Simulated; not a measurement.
Species: the krypton ion Kr2+. Configuration: [Ar] 3d10 4s2 4p(up 3, down 1).

Calculated with a radial shooting solver on a logarithmic mesh with Libxc functionals: non-relativistic Kohn-Sham, LDA (Slater exchange, Perdew-Wang correlation), spin-polarised, spherical densities, point nucleus.

Energy parts (eV):
total: -74796.020
kinetic: 74734.584
electron-nucleus: -178066.242
Hartree: 31013.245
exchange-correlation: -2477.607

Orbitals (lengths in bohr, moments of r in powers of bohr):
| orbital | occ. | eigenvalue (eV) | <r> | <r^2> | <r^4> |
|---|---|---|---|---|---|
| 1s up | 1 | -13903.24 | 0.04250 | 0.002419 | 0.00001485 |
| 1s down | 1 | -13903.05 | 0.04250 | 0.002419 | 0.00001485 |
| 2s up | 1 | -1829.309 | 0.1881 | 0.04162 | 0.002974 |
| 2s down | 1 | -1829.184 | 0.1881 | 0.04162 | 0.002974 |
| 2p up | 3 | -1658.799 | 0.1620 | 0.03205 | 0.002045 |
| 2p down | 3 | -1658.623 | 0.1620 | 0.03205 | 0.002045 |
| 3s up | 1 | -278.8950 | 0.5426 | 0.3383 | 0.1810 |
| 3s down | 1 | -278.6453 | 0.5424 | 0.3380 | 0.1804 |
| 3p up | 3 | -218.2623 | 0.5460 | 0.3488 | 0.2047 |
| 3p down | 3 | -217.9831 | 0.5456 | 0.3482 | 0.2036 |
| 3d up | 5 | -109.0649 | 0.5537 | 0.3774 | 0.3011 |
| 3d down | 5 | -108.7326 | 0.5523 | 0.3750 | 0.2956 |
| 4s up | 1 | -45.9713 | 1.523 | 2.633 | 10.64 |
| 4s down | 1 | -44.1789 | 1.527 | 2.650 | 10.87 |
| 4p up | 3 | -31.8561 | 1.735 | 3.447 | 18.92 |
| 4p down | 1 | -30.1308 | 1.752 | 3.525 | 20.07 |

The highest occupied level is 4p down at -30.131 eV. The electron density at the nucleus is 3.215e+04 e/bohr^3. The density falls to 0.001 e/bohr^3 at r = 3.48 bohr. The spin density at the nucleus is -0.3218 e/bohr^3 (1s -0.1844, 2s 0.0297, 3s -0.0641, 4s -0.1030), a Fermi contact field of -16.9 T. Virial ratio -V/T = 2.00082. Spin moment in Bohr magnetons: 2.

The calculation behind this needed 3.5 s of wall time on one thread (processor not recorded).
